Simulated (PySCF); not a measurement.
# Atomic charges by several schemes

Cu(CO)(CF3), C2CuF3O (singlet state).
Cartesian coordinates in Å at the PBE0-D3(BJ)/def2-SVP level; atoms count from 1:
```
atom  x, y, z in Å
Cu1   -0.006   -0.012    0.661
C2    -0.034   -0.006    2.503
O3    -0.053    0.002    3.630
C4     0.033   -0.021   -1.309
F5    -0.562    1.059   -1.874
F6    -0.580   -1.093   -1.869
F7     1.294   -0.032   -1.811
```

Density: PBE0/pcSseg-1 (pcSseg-2 on Cu) (PySCF); schemes: Mulliken, IAO, Hirshfeld and ESP-fitted. Isolated species at its PBE0-D3(BJ)/def2-SVP geometry, gas phase.

Task: Atoms with like bonding are taken together and averaged. Do the Mulliken, IAO, Hirshfeld and ESP-fitted schemes agree on where the charge is highest?

Result: The schemes don't all agree: Mulliken C4 (+0.620); IAO Cu1 (+0.577); Hirshfeld Cu1 (+0.270); ESP-fitted C2 (+0.359).

Task: For which atoms does the sign change between the 4 schemes (beyond +0.03 e in one, beyond −0.03 e in another)?

Result: For none.

Task: Give the atomic charges in each scheme.

Result: In e; atoms taken as equivalent share a row and are averaged (×n: the atom named and its like, n in all):

| atom | environment | Mulliken | IAO | Hirshfeld | ESP-fitted |
| --- | --- | --- | --- | --- | --- |
| Cu1 | copper bonded to 2 C | +0.102 | +0.577 | +0.270 | +0.094 |
| C2 | carbon bonded to Cu and O | +0.305 | +0.157 | +0.155 | +0.359 |
| O3 | oxygen bonded to C | -0.124 | -0.138 | -0.034 | -0.126 |
| C4 | carbon bonded to Cu and 3 F | +0.620 | +0.346 | +0.061 | +0.284 |
| F5/F6/F7 | fluorine bonded to C | -0.301 | -0.314 | -0.151 | -0.204 |

Mean size of the charges over all atoms: IAO 0.309 e, Mulliken 0.293 e, ESP-fitted 0.211 e, Hirshfeld 0.139 e. Each set sums to the total charge, 0, to within 0.001 e. The IAO scheme counts the electrons in orthogonalised intrinsic atomic orbitals, a minimal basis polarised so that it spans the occupied orbitals exactly. The ESP scheme fits charges at the nuclei, held to the total charge, to the electrostatic potential on points at 1.4 to 2.0 times the van der Waals radii.

Task: How closely do the schemes follow one another over all atoms?

Result: Correlation coefficient and root-mean-square difference: IAO with Hirshfeld 0.95, 0.195 e; Mulliken with ESP-fitted 0.94, 0.143 e; Mulliken with IAO 0.79, 0.215 e; Hirshfeld with ESP-fitted 0.79, 0.141 e; IAO with ESP-fitted 0.78, 0.212 e; Mulliken with Hirshfeld 0.70, 0.250 e.

Task: How many electrons does the IAO scheme count on F5?

Result: Its own charge is -0.314 e, so Z − q = 9.314.

The PBE0/pcSseg-1 Cu:pcSseg-2 NMR shielding run behind this (7 atoms in its input) needed 52 s of wall time on one thread of Arm Neoverse N1, with a peak memory of 0.98 GiB. The host was shared, so the time is rough.
